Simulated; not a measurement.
Species: the scandium ion Sc3+. Configuration: [Ar].

Method: scalar-relativistic Kohn-Sham, r2SCAN, spin-polarised, spherical densities, finite nucleus; meta-GGA in the generalised Kohn-Sham scheme; Fermi nuclear charge, rms radius 3.5459 fm; computed with a radial shooting solver on a logarithmic mesh with Libxc functionals.

Energy parts (eV):
total: -20752.470
kinetic: 20912.886
electron-nucleus: -48711.603
Hartree: 8088.279
exchange-correlation: -1042.032

Orbitals (lengths in bohr, moments of r in powers of bohr; <r^-3> diverges for s and p1/2):
| orbital | occ. | eigenvalue (eV) | <r^-3> |
|---|---|---|---|
| 1s | 2 | -4448.773 | - |
| 2s | 2 | -514.4410 | - |
| 2p | 6 | -425.9166 | 223.8 |
| 3s | 2 | -88.2542 | - |
| 3p | 6 | -65.4177 | 25.92 |

The highest occupied level is 3p at -65.418 eV. Summed over all electrons, <r^2> = 12.48 bohr^2, which gives a Langevin (diamagnetic) susceptibility term of -9.88 x 10^-6 cm^3/mol. The density falls to 0.001 e/bohr^3 at r = 2.72 bohr. For comparison, the ionisation energy in NIST's Atomic Spectra Database is 73.489 eV (measured). In exact Kohn-Sham theory the highest level is minus the ionisation energy, but local and semilocal functionals leave it too shallow, through self-interaction and a potential that decays too fast; potentials with the right tail come closer.

The calculation behind this took 0.1 s (wall time) on one thread (processor not recorded).
